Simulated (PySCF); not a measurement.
Ga(H)(F)2(NH3) (F2GaH4N), SMILES N.[F][GaH][F] (of its parts, which are bonded in the computed structure), neutral, multiplicity 1.

Geometry: ωB97X-D3(BJ)/def2-SVP.

Method: r2SCAN/def2-TZVP (PySCF).

Gas-phase values at a fixed geometry.

Computed frontier levels, gap, dipole moment and polarisability:
| Item | Value |
|---|---|
| highest occupied level | -7.74 eV |
| lowest empty level | -0.34 eV |
| orbital gap | 7.40 eV |
| dipole moment | 5.87 D |
| quadrupole, principal values (traceless, Buckingham form, about the centre of nuclear charge) | -10.76, -3.75, 14.51 D·Å |
| mean static polarisability | 35.9 bohr³ (5.32 Å³) |
| polarisability, principal values | 34.3, 34.9, 38.4 bohr³ |
